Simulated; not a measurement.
Calculated with an electronic-structure code (gas phase, PBE0-D4/def2-TZVP geometries, no zero-point term in ΔE). CCSD(T)/CBS adds triple-zeta CCSD(T) − MP2 to the extrapolated MP2 energy (def2 sets, frozen cores). Functionals use def2-TZVPP. B3LYP here is the variant with VWN-RPA as its local correlation; programs differ in this. One conformer a species, not always the lowest.

Reaction (ligand exchange at a B–C bond): `B[CH]([AlH2])BN` + `O[SiH2]F` → `NBO[SiH2]F` + `B[CH2][AlH2]`

```json
{"level": "r2SCAN-D4", "ΔE (kcal/mol)": "-17.9", "difference from CCSD(T)/CBS": "1.8"}
{"level": "ωB97X-V", "ΔE (kcal/mol)": "-20.2", "difference from CCSD(T)/CBS": "-0.5"}
{"level": "ωB97M-V", "ΔE (kcal/mol)": "-19.5", "difference from CCSD(T)/CBS": "0.2"}
{"level": "B2PLYP", "ΔE (kcal/mol)": "-22.2", "difference from CCSD(T)/CBS": "-2.5"}
{"level": "r2SCAN", "ΔE (kcal/mol)": "-18.1", "difference from CCSD(T)/CBS": "1.6"}
{"level": "PBE0", "ΔE (kcal/mol)": "-17.9", "difference from CCSD(T)/CBS": "1.8"}
{"level": "B3LYP", "ΔE (kcal/mol)": "-23.3", "difference from CCSD(T)/CBS": "-3.6"}
{"level": "HF/def2-TZVPP", "ΔE (kcal/mol)": "-30.0", "difference from CCSD(T)/CBS": "-10.3"}
{"level": "MP2/def2-TZVPP", "ΔE (kcal/mol)": "-19.2", "difference from CCSD(T)/CBS": "0.5"}
{"level": "SCS-MP2/def2-TZVPP", "ΔE (kcal/mol)": "-21.4", "difference from CCSD(T)/CBS": "-1.7"}
{"level": "CCSD/def2-TZVPP", "ΔE (kcal/mol)": "-21.6", "difference from CCSD(T)/CBS": "-1.9"}
{"level": "CCSD(T)/def2-TZVPP", "ΔE (kcal/mol)": "-20.0", "difference from CCSD(T)/CBS": "-0.3"}
{"level": "HF/def2-QZVPP", "ΔE (kcal/mol)": "-30.2", "difference from CCSD(T)/CBS": "-10.5"}
{"level": "MP2/def2-QZVPP", "ΔE (kcal/mol)": "-19.1", "difference from CCSD(T)/CBS": "0.6"}
{"level": "SCS-MP2/def2-QZVPP", "ΔE (kcal/mol)": "-21.3", "difference from CCSD(T)/CBS": "-1.6"}
{"level": "MP2/CBS(def2)", "ΔE (kcal/mol)": "-18.9", "difference from CCSD(T)/CBS": "0.8"}
{"level": "CCSD(T)/CBS", "ΔE (kcal/mol)": "-19.7", "difference from CCSD(T)/CBS": "0"}
```

Largest T1 diagnostic among the species: 0.013.

In def2-TZVPP, CCSD(T) changes the Hartree–Fock value by +10.0 kcal/mol (the triples alone add +1.5 kcal/mol) and MP2 changes it by +10.8 kcal/mol. From PBE to PBE0 (25 % exact exchange), in def2-TZVPP and without D4, ΔE moves by −1.3 kcal/mol. The D4 term adds +1.4 kcal/mol with B3LYP and +0.7 kcal/mol with PBE0; it sums over pairs of atoms, weighted by their polarisabilities, and B3LYP, whose exchange is more repulsive, gets the larger term.

CCSD(T)/CBS has its own doubt, a few kJ/mol and more with outer-core shells, so smaller differences from it don't rank the levels.

Wall-clock times of runs on species here (6 to 13 atoms): PBE0-D4/def2-TZVPP single point (4 runs), 1.4 to 5.5 s each on 2 to 4 threads; B97M-V/def2-TZVPP single point (2 runs), 4.7 to 7 s each on 2 threads; wB97X-V/def2-TZVPP single point (4 runs), 4.3 to 12 s each on 2 to 4 threads; MP2/def2-QZVPP single point (4 runs), 7.5 to 40 s each on 2 to 4 threads; PBE0-D4/def2-TZVP relaxation (4 runs), 12 to 58 s each on 2 to 4 threads; CCSD(T)/def2-TZVPP single point (4 runs), 16 s to 3.6 min each on 2 to 4 threads. They ran on various AMD EPYC and Arm Neoverse processors (where recorded). Some hosts were shared with other jobs. The program was a development build.
